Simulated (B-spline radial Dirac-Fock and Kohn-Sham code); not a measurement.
## The N4-O23O23 Auger spectrum of Ra⁶⁺

System: radium as Ra⁶⁺, configuration [Xe] 4f14 5d10 6s2 6p2.

These are calculated numbers from a B-spline atomic structure program; the model is ΔSCF Dirac-Fock with Breit, self-energy and vacuum polarisation, finite nucleus, configuration average. The two-hole levels come from diagonalising the Coulomb interaction among the jj configurations; intensities are independent-particle Coulomb rates. Kinetic energies are from the vacuum level. The model has no electron correlation. Open outer shells are spectators and are not coupled to the holes.

| kinetic energy (eV) | J | leading jj holes (weight) | leading LS term (weight) |
| --- | --- | --- | --- |
| 143.7 | 0 | O2O2 (1.00) | ³P0 (0.61) |
| 184.7 | 2 | O2O3 (1.00) | ¹D2 (0.71) |
| 187.3 | 1 | O2O3 (1.00) | ³P1 (1.00) |
| 221.2 | 0 | O3O3 (1.00) | ¹S0 (0.61) |
| 226.1 | 2 | O3O3 (1.00) | ³P2 (0.71) |

The intensity is shared as follows: 184.7 eV 66.8 %, 226.1 eV 20.8 %, 143.7 eV 11.1 %, 187.3 eV 0.9 %, 221.2 eV 0.3 %.

The strongest line, by its leading LS label ¹D2, lies at 184.7 eV. The mean weight of the leading component is 1.00 in jj and 0.73 in LS coupling, so jj labels describe these levels better.

Run: 47 s of CPU time on 1 thread of Neoverse-V2 (shared host), peak memory 0.61 GiB.
